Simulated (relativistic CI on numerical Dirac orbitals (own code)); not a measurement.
Inner-shell lines of W⁶⁰⁺

Method of calculation: Dirac-Coulomb-Breit CI, orbitals from a KLI potential per configuration, a model potential for QED, unscaled Slater integrals (own radial code, finite nucleus).

Configurations in the expansion (outside the closed core 2s2 2p6): 1s2.3s2.3p2, 1s.3s2.3p3, 1s.3s2.3p2.4p, 1s.3s.3p4, 1s2.3s.3p3, 1s.3s.3p3.4p. Levels of other configurations are missing.

The table holds the strongest lines. The upper levels have an inner-shell vacancy. Auger decay, open to those above the ionisation limit, is not computed, and radiative decays to configurations outside the model are missing too. Absolute energies can be off by a few tenths of a per cent, so close lines can change order. LS names give the leading component, which can be well under half, for lower levels too. Brackets number the levels in order of energy.

```
   λ (Å)                      Upper                 Lower   A (s⁻¹)  gA (s⁻¹)
0.182909      1s.3s2.3p3 3P°_2 [16]  1s2.3s2.3p2 1D_2 [3]  1.78e+15  8.88e+15
0.182895      1s.3s2.3p3 5S°_2 [18]  1s2.3s2.3p2 3P_2 [6]  1.53e+15  7.65e+15
0.182882      1s.3s2.3p3 3P°_2 [16]  1s2.3s2.3p2 3P_1 [2]  1.83e+15  9.14e+15
0.182876      1s.3s2.3p3 1P°_1 [17]  1s2.3s2.3p2 1D_2 [3]  3.16e+15  9.47e+15
0.182871      1s.3s2.3p3 3D°_3 [19]  1s2.3s2.3p2 3P_2 [6]  2.44e+15  1.71e+16
0.182865      1s.3s2.3p3 3S°_1 [20]  1s2.3s2.3p2 3P_2 [6]  2.53e+15  7.59e+15
0.182819      1s.3s2.3p3 1D°_2 [21]  1s2.3s2.3p2 3P_2 [6]  9.94e+14  4.97e+15
0.181971        1s.3s.3p4 5P_3 [24]  1s2.3s.3p3 3P°_2 [4]  1.48e+15  1.04e+16
0.181937      1s.3s2.3p3 5S°_2 [18]  1s2.3s2.3p2 1D_2 [3]  9.73e+14  4.87e+15
0.181915      1s.3s2.3p3 1P°_1 [17]  1s2.3s2.3p2 3P_0 [1]  5.02e+15  1.51e+16
0.181913      1s.3s2.3p3 3D°_3 [19]  1s2.3s2.3p2 1D_2 [3]  1.33e+15  9.32e+15
0.181908        1s.3s.3p4 3D_1 [27]  1s2.3s.3p3 3D°_1 [5]  6.67e+15  2.00e+16
0.181894        1s.3s.3p4 3P_2 [28]  1s2.3s.3p3 3D°_1 [5]  1.26e+15  6.28e+15
0.181893        1s.3s.3p4 3P_2 [25]  1s2.3s.3p3 3P°_2 [4]  6.63e+15  3.32e+16
0.181881      1s.3s2.3p3 3S°_1 [20]  1s2.3s2.3p2 3P_1 [2]  6.23e+15  1.87e+16
0.181861      1s.3s2.3p3 1D°_2 [21]  1s2.3s2.3p2 1D_2 [3]  5.91e+15  2.95e+16
0.181852      1s.3s2.3p3 3P°_1 [22]  1s2.3s2.3p2 1D_2 [3]  3.18e+15  9.53e+15
0.181848        1s.3s.3p4 3S_1 [26]  1s2.3s.3p3 3P°_2 [4]  3.26e+15  9.77e+15
0.181837      1s.3s2.3p3 3P°_2 [30]  1s2.3s2.3p2 3P_2 [6]  3.93e+15  1.96e+16
0.181835      1s.3s2.3p3 1D°_2 [21]  1s2.3s2.3p2 3P_1 [2]  1.19e+15  5.96e+15
0.181806      1s.3s2.3p3 1P°_1 [31]  1s2.3s2.3p2 3P_2 [6]  6.22e+15  1.86e+16
0.175003     1s.3s.3p3.4p 3D_3 [55]  1s2.3s.3p3 3P°_2 [4]  8.74e+14  6.11e+15
0.174939   1s.3s2.3p2.4p 3D°_3 [48]  1s2.3s2.3p2 1D_2 [3]  8.75e+14  6.13e+15
0.174869   1s.3s2.3p2.4p 3D°_3 [91]  1s2.3s2.3p2 3P_2 [6]  8.89e+14  6.22e+15
0.174623     1s.3s.3p3.4p 3P_2 [77]  1s2.3s.3p3 3P°_2 [4]  1.03e+15  5.13e+15
0.174613     1s.3s.3p3.4p 5P_3 [78]  1s2.3s.3p3 3P°_2 [4]  9.66e+14  6.76e+15
  0.1746     1s.3s.3p3.4p 3P_1 [79]  1s2.3s.3p3 3P°_2 [4]  1.89e+15  5.68e+15
0.174575   1s.3s2.3p2.4p 3D°_1 [45]  1s2.3s2.3p2 3P_0 [1]  1.98e+15  5.95e+15
 0.17457     1s.3s.3p3.4p 3P_1 [87]  1s2.3s.3p3 3D°_1 [5]  1.61e+15  4.83e+15
0.174567     1s.3s.3p3.4p 5P_3 [80]  1s2.3s.3p3 3P°_2 [4]  7.97e+14  5.58e+15
0.174544   1s.3s2.3p2.4p 3D°_3 [65]  1s2.3s2.3p2 1D_2 [3]  8.10e+14  5.67e+15
0.174536   1s.3s2.3p2.4p 3P°_2 [61]  1s2.3s2.3p2 3P_1 [2]  1.39e+15  6.95e+15
0.174521   1s.3s2.3p2.4p 3F°_3 [68]  1s2.3s2.3p2 1D_2 [3]  1.14e+15  7.96e+15
0.174489  1s.3s2.3p2.4p 3P°_2 [105]  1s2.3s2.3p2 3P_2 [6]  1.83e+15  9.13e+15
0.174481  1s.3s2.3p2.4p 3D°_3 [110]  1s2.3s2.3p2 3P_2 [6]  1.44e+15  1.01e+16
```

Timing: a run of the calculation behind this took 0.35 s (wall time) on one thread (processor not recorded).
